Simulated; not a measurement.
Trial structure: [F5Si2]+ (intended: bonds 5 F–Si, 1 Si–Si), torsions set: F1-Si2-Si4-F5 = 90 deg.

```xyz
7

F      2.1028    -1.4692     0.0698
Si     1.2499    -0.1659     0.0146
F      2.2904     0.9974    -0.0241
Si    -1.0719     0.1128    -0.0070
F     -1.5336     0.2259     1.4757
F     -1.3607     1.4248    -0.7950
F     -1.6767    -1.1257    -0.7338
```
Charge +1, spin multiplicity 1.

Problem. Describe the outcome of relaxing it with B3LYP (VWN5)/def2-TZVP, restricted.

Solution. After 6 energy evaluations the energy has fallen by 0.173 eV and the intended bonds are there. The end point (C1, close to Cs): very flat minimum (lowest mode 6i cm⁻¹; its symmetry is not resolved). The set torsions now read 88°.

Final geometry:
```xyz
7

F      1.9891    -1.5182     0.0982
Si     1.2961    -0.1414     0.0101
F      2.2722     1.0534    -0.0459
Si    -1.1151     0.1217    -0.0143
F     -1.4879     0.1924     1.4910
F     -1.3353     1.4438    -0.7953
F     -1.6190    -1.1516    -0.7435
```

Bonds are judged by distance (1.2 times the sum of covalent radii, 1.32 for bridging hydrogen, 1.5 where pieces are held stiffly; atoms across a flat four-ring of two O, N, S or halogen bridges, and doubly bridged s-block atoms, are not joined).
